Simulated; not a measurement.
Basis sets compared for GaCp* (C₁₀H₁₅Ga). Charge 0, multiplicity 1. Geometry PBE-D4/def2-SVP. The program on 4 threads of Arm Neoverse V2 on a shared host; times are rough, and most runs start from earlier orbitals.

```xyz
26

Ga    1.620   -0.309   -1.293
C     0.560    2.658    0.199
C     0.276    1.190    0.071
C    -0.607    0.582   -0.889
C    -1.401    1.309   -1.936
C    -0.657   -0.829   -0.615
C    -1.514   -1.838   -1.325
C     0.194   -1.094    0.515
C     0.376   -2.425    1.184
C     0.770    0.154    0.939
C     1.661    0.356    2.130
H    -0.179    3.156    0.866
H     0.512    3.177   -0.779
H     1.563    2.850    0.630
H    -1.635    0.659   -2.802
H    -0.864    2.198   -2.321
H    -2.372    1.669   -1.528
H    -1.049   -2.844   -1.332
H    -2.506   -1.943   -0.832
H    -1.704   -1.552   -2.378
H     0.301   -3.265    0.465
H    -0.400   -2.595    1.962
H     1.360   -2.504    1.687
H     2.263   -0.546    2.354
H     1.068    0.585    3.044
H     2.365    1.199    1.983
```

Binding counts from free atoms (Ga doublet, C triplet, H doublet) in the same basis, without a counterpoise term.

```tsv
level	functions	energy (Eh)	HOMO (eV)	LUMO (eV)	binding per atom (eV)	wall time
PBE-D4/def2-SVP	247	-2313.6667	-5.03	-0.62	4.61	5.5 s
PBE0-D4/def2-SVP	247	-2313.7660	-6.01	0.08	4.55	9.5 s
```

Problem. Estimate the rows for PBE-D4/def2-TZVP, PBE0-D4/def2-TZVP.

Solution. 
| level | functions | energy (Eh) | HOMO (eV) | LUMO (eV) | binding per atom (eV) | wall time |
| --- | --- | --- | --- | --- | --- | --- |
| PBE-D4/def2-TZVP | 448 | -2314.3233 | -5.06 | -0.75 | 4.56 | 12 s |
| PBE0-D4/def2-TZVP | 448 | -2314.4136 | -6.00 | -0.05 | 4.49 | 24 s |
